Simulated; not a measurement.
Computed with an electronic-structure code on PBE0-D4/def2-TZVP structures; ΔE is electronic, products minus reactants. CCSD(T)/CBS adds triple-zeta CCSD(T) − MP2 to the extrapolated MP2 energy (def2 sets, frozen cores). DFT in def2-TZVPP. Scalar relativity is left out up to krypton. One conformer a species, not always the lowest.

Reaction (redistribution): `[NH2][ZnH]` + `B[SiH2][SiH](C)F` → `[BH2][Zn][NH2]` + `C[SiH](F)[SiH3]`

| level | ΔE (kJ/mol) |
| --- | --- |
| BHLYP | 2.1 |
| HF/CBS(def2) | 1.7 |

(1) What does CCSD(T)/CBS give? (Estimate.)

Largest T1 diagnostic among the species: 0.016.

Answers

(1) Computed: +3.5 kJ/mol. The listed levels differ from it by -1.4, -1.8 kJ/mol.

Leaving LDA and LC-ωPBE aside and taking each functional with its dispersion term where it has one, the values, not all of them listed here, spread over 14.2 kJ/mol, from B2PLYP to B97M-V. LDA lies +3.3 kJ/mol from PBE without D4. From BLYP to BHLYP (50 % exact exchange), in def2-TZVPP and without D4, ΔE moves by +3.3 kJ/mol.

CCSD(T)/CBS has its own doubt, a few kJ/mol, so smaller differences from it don't rank the levels.

Wall-clock times of runs on species here: CCSD(T)/def2-TZVPP single point (2 runs), 58 s to 2.8 min each. They ran on 4 threads of AMD EPYC 7B13 or Intel Xeon Platinum 8488C. Shared hosts; development build.
